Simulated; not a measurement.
Values are calculated unless marked as measured or tabulated.
All-electron atom: Sr2+ in [Kr] (the NIST ground configuration).

Code: a radial shooting solver on a logarithmic mesh with Libxc functionals. Model: scalar-relativistic Kohn-Sham, SCAN, spin-polarised, spherical densities, finite nucleus; meta-GGA in the generalised Kohn-Sham scheme; Fermi nuclear charge, rms radius 4.224 fm.

Energy parts (hartree):
part                       energy
total                 -3179.65054
kinetic                3260.78646
electron-nucleus      -7638.66502
Hartree                1303.58749
exchange-correlation   -105.35946

Orbitals (lengths in bohr, moments of r in powers of bohr; <r^-3> diverges for s and p1/2):
| orbital | occ. | eigenvalue (hartree) | <r^-3> |
|---|---|---|---|
| 1s | 2 | -587.6166 | - |
| 2s | 2 | -80.44367 | - |
| 2p | 6 | -71.43349 | 1803 |
| 3s | 2 | -13.05843 | - |
| 3p | 6 | -10.11684 | 279.6 |
| 3d | 10 | -5.28905 | 35.21 |
| 4s | 2 | -2.05944 | - |
| 4p | 6 | -1.36518 | 31.34 |

The highest occupied level is 4p at -37.149 eV. Summed over all electrons, <r^2> = 26.12 bohr^2, which gives a Langevin (diamagnetic) susceptibility term of -20.7 x 10^-6 cm^3/mol.

The run behind this took 0.24 s (wall time) on one thread (processor not recorded).
